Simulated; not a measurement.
Two isomers of C2H9FSi2: A = `C[SiH2][SiH](C)F`, B = `CC[SiH](F)[SiH3]`.

Computed with an electronic-structure code on PBE0-D4/def2-TZVP structures; ΔE is electronic, products minus reactants. CBS: MP2 limit from def2 TZ/QZ plus the TZ coupled-cluster correction, frozen cores. Functionals use def2-TZVPP. B3LYP here is the variant with VWN-RPA as its local correlation; programs differ in this. Each species was taken in one conformer, which may not be the lowest.

Task: Which is lower in electronic energy at CCSD(T)/CBS, and by how much? (Best estimate.)

Result: the program gave: A, by 11.9 kcal/mol.

Task: Give E(B) − E(A) in kcal/mol with B2PLYP, r2SCAN-D4, HF/def2-TZVPP, PBE-D4, B3LYP, CCSD(T)/def2-SVP, BLYP-D4. (Estimate.)

Result: The calculation gave: B2PLYP 12.0, r2SCAN-D4 12.7, HF/def2-TZVPP 11.0, PBE-D4 11.9, B3LYP 12.0, CCSD(T)/def2-SVP 8.3, BLYP-D4 11.7. None reverses the order clearly.

Task: Does the order hold for the free energy at 298.15 K (harmonic terms from PBE0-D4)? (Estimate.)

Result: Computed: Yes: G(B) − G(A) = +11.9 kcal/mol, for one conformer each. Modes under 60 cm⁻¹, often nearly free rotors, make the harmonic entropy too high.

Largest T1 diagnostic: 0.011.

At CCSD(T), def2-SVP lies −3.6 kcal/mol from the extrapolated value and def2-TZVPP −0.5 kcal/mol. Leaving LDA and LC-ωPBE aside and taking each functional with its dispersion term where it has one, the values, not all of them listed here, spread over 1.2 kcal/mol, from revPBE-D4 to r2SCAN-D4.

Wall times of runs on species here (14 atoms): LC-wPBE/def2-TZVPP single point, 1.8 s; PBE-D4/def2-TZVPP single point (2 runs), 1.6 to 3.6 s each; CCSD(T)/def2-SVP single point (2 runs), 3.3 to 6.5 s each; CCSD(T)/def2-TZVPP single point (2 runs), 4.3 to 8 min each. They ran on 4 threads of AMD EPYC 9R45 or Intel Xeon Platinum 8175M. The hosts were shared with other jobs. The program was a development build.
